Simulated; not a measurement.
One change: `C[O][Ga]([SH])[O]C` becomes `C[O][Ga]([SH])[SH]`.

PBE0-D4/def2-TZVP geometries, multiplicity 1. Each molecule was computed in one conformer, which needn't be the lowest.

Scalar relativity is left out up to krypton.

```tsv
property	`C[O][Ga]([SH])[O]C`
LUMO energy (ωB97M-V/def2-TZVPP) / eV	1.16
HOMO energy (ωB97M-V/def2-TZVPP) / eV	-9.96
HOMO–LUMO gap (PBE/def2-TZVPP) / eV	4.64
HOMO energy (PBE0/def2-TZVPP) / eV	-7.71
size of the dipole moment (ωB97M-V/def2-TZVPP) / D	0.46
HOMO energy (B3LYP/def2-TZVPP) / eV	-7.45
```

Problem. What does the change do to each property? (Best estimate.)

Solution. The calculation gave: 
| property | `C[O][Ga]([SH])[SH]` | shift |
| --- | --- | --- |
| LUMO energy (ωB97M-V/def2-TZVPP) / eV | 1.08 | -0.08 |
| HOMO energy (ωB97M-V/def2-TZVPP) / eV | -9.85 | 0.11 |
| HOMO–LUMO gap (PBE/def2-TZVPP) / eV | 4.68 | 0.04 |
| HOMO energy (PBE0/def2-TZVPP) / eV | -7.67 | 0.04 |
| size of the dipole moment (ωB97M-V/def2-TZVPP) / D | 0.36 | -0.10 |
| HOMO energy (B3LYP/def2-TZVPP) / eV | -7.40 | 0.05 |

Dipoles are sizes alone; their direction can turn.

B3LYP here is the variant with VWN-RPA as its local correlation; programs differ in this.

Positive LUMOs are unbound, so they and the gaps depend on the basis.

Wall-clock times of runs on species here (10 to 13 atoms): PBE0-D4/def2-TZVPP single point (2 runs), 2.7 to 7 s each on 2 threads, plus one NVIDIA H100 GPU for one of the runs; PBE0-D4/def2-TZVP relaxation (2 runs), 13 to 92 s each on one NVIDIA H100 GPU, with 2 threads. The processor was AMD EPYC 7R13. The hosts and some GPUs were shared, and the program was a development build.
